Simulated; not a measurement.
Values are calculated unless marked as measured or tabulated.
Species: Am86+. Configuration: [He] 2s2 2p5. Level of theory: Dirac Kohn-Sham, exchange-only PBE, spin-unpolarised, spherical densities, finite nucleus; open shells fill j = l - 1/2 first; Fermi nuclear charge, rms radius 5.9048 fm (a radial shooting solver on a logarithmic mesh with Libxc functionals). Some entries of the table are withheld. Estimate them.

orbital  occ.  eigenvalue (eV)  <1/r> (bohr^-1)  <r> (bohr)
1s1/2       2        -134846.6            129.9     0.01300
2s1/2       2        -32679.42            33.72     0.05287
2p1/2       2        -32084.21            33.65         (1)
2p3/2       3        -27395.34            24.14         (2)
3s1/2       0              (3)            13.44      0.1284
3p1/2       0        -13350.19            13.37      0.1188
3p3/2       0        -12018.70            10.68      0.1337

Answer. 
(1) 2p1/2 <r> (bohr): 0.04248
(2) 2p3/2 <r> (bohr): 0.05265
(3) 3s1/2 eigenvalue (eV): -13550.16

The run behind this took 0.04 s of wall time on one thread (processor not recorded).
